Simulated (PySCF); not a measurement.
Someone meant to run HF/STO-3G (PySCF) on chlorobenzene (C6H5Cl), singlet, at a GFN2-xTB geometry.

Input for PySCF:
```python
from pyscf import gto, scf

mol = gto.M(
    atom='''
Cl    2.230833    0.178301    0.001666
C     0.505653    0.040415    0.000378
C    -0.270115    1.188040    0.019311
C    -1.649225    1.070452    0.018162
C    -2.244936   -0.179428   -0.001677
C    -1.458233   -1.318817   -0.020483
C    -0.077952   -1.215859   -0.019571
H     0.201293    2.158229    0.034705
H    -2.258747    1.961460    0.032865
H    -3.320984   -0.265432   -0.002481
H    -1.918469   -2.295326   -0.035985
H     0.541595   -2.098853   -0.034150
''',
    basis='sto-3g',
    charge=0,
    spin=0,
    verbose=4,
)

mf = scf.RHF(mol)
mf.max_cycle = 3
mf.kernel()
mf.analyze()
```

What the program printed (banner, timings and long lists left out):

```
MO #9   energy= -7.81069662762116  occ= 2
MO #10  energy= -7.80520366491665  occ= 2
MO #11  energy= -7.80513682674588  occ= 2
MO #12  energy= -1.13502931203978  occ= 2
MO #13  energy= -1.05050324953684  occ= 2
MO #14  energy= -0.987816336572581 occ= 2
MO #15  energy= -0.93296264808278  occ= 2
MO #16  energy= -0.799902684822037 occ= 2
MO #17  energy= -0.769621669304991 occ= 2
MO #18  energy= -0.675665286885481 occ= 2
MO #19  energy= -0.603713794100333 occ= 2
MO #20  energy= -0.592012206911834 occ= 2
MO #21  energy= -0.562329483353403 occ= 2
MO #22  energy= -0.530192334485336 occ= 2
MO #23  energy= -0.502045476294369 occ= 2
MO #24  energy= -0.465523986975522 occ= 2
MO #25  energy= -0.442144398642111 occ= 2
MO #26  energy= -0.410492760380794 occ= 2
MO #27  energy= -0.377207148676687 occ= 2
MO #28  energy= -0.308226611159685 occ= 2
MO #29  energy= -0.283397150236955 occ= 2
MO #30  energy= 0.246342825188775  occ= 0
MO #31  energy= 0.246460896277099  occ= 0
MO #32  energy= 0.401767960687453  occ= 0
MO #33  energy= 0.484488959503457  occ= 0
MO #34  energy= 0.582651282561309  occ= 0
MO #35  energy= 0.628137924993706  occ= 0
MO #36  energy= 0.679386356162661  occ= 0
MO #37  energy= 0.708543581301848  occ= 0
 ** Mulliken pop on meta-lowdin orthogonal AOs  **
 ** Mulliken pop  **
 ** Mulliken atomic charges  **
charge of    0Cl =     -0.12401
charge of    1C =      0.07600
charge of    2C =     -0.04167
charge of    3C =     -0.03509
charge of    4C =     -0.04543
charge of    5C =     -0.03509
charge of    6C =     -0.04167
charge of    7H =      0.05356
charge of    8H =      0.04691
charge of    9H =      0.04603
charge of   10H =      0.04691
charge of   11H =      0.05356
Dipole moment(X, Y, Z, Debye): -2.30312, -0.18408, -0.00172
```

Q: What went wrong, and how is it mended?

A: max_cycle is too small for the SCF. The run doesn't converge: `SCF not converged.`. Mend: leave the default of 50.
```diff
 mf = scf.RHF(mol)
-mf.max_cycle = 3
 mf.kernel()
```
The mended run converges to -681.89376 Eh.
